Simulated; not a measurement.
Question: Bk IX, 89 electrons, occupied as [Hg] 5f6 6p3. Method: Dirac Kohn-Sham, PBE, spin-unpolarised, spherical densities, finite nucleus; open shells are shared between the two j in proportion to 2j + 1; Fermi nuclear charge, rms radius 5.82 fm (estimated from 0.836 A^(1/3) + 0.57 fm); computed with a radial shooting solver on a logarithmic mesh with Libxc functionals.

Spin-orbit splittings of the eigenvalues, e(l+1/2) - e(l-1/2), with zeta = 2 splitting/(2l+1) and mean radii in bohr:

shell  occ.  splitting (eV)  zeta (eV)  <r> j=l-1/2  <r> j=l+1/2
2p        6            4996       3331      0.04177      0.05270
3p        6            1167      778.1       0.1271       0.1467
3d       10           229.4      91.74       0.1260       0.1317
4p        6           312.5      208.3       0.2909       0.3287
4d       10           56.38      22.55       0.3233       0.3343
4f       14           15.35      4.386       0.3187       0.3241
5p        6               ?          ?       0.6203       0.6986
5d       10           12.00      4.802       0.7646       0.7904
5f        6           1.952     0.5576        1.016        1.033
6p        3           17.09      11.40        1.338        1.499

Estimate the 5p splitting.

Answer: 79.14 eV (zeta = 52.76 eV).

Run time: the calculation behind this took 0.18 s (wall time) on one thread (processor not recorded).
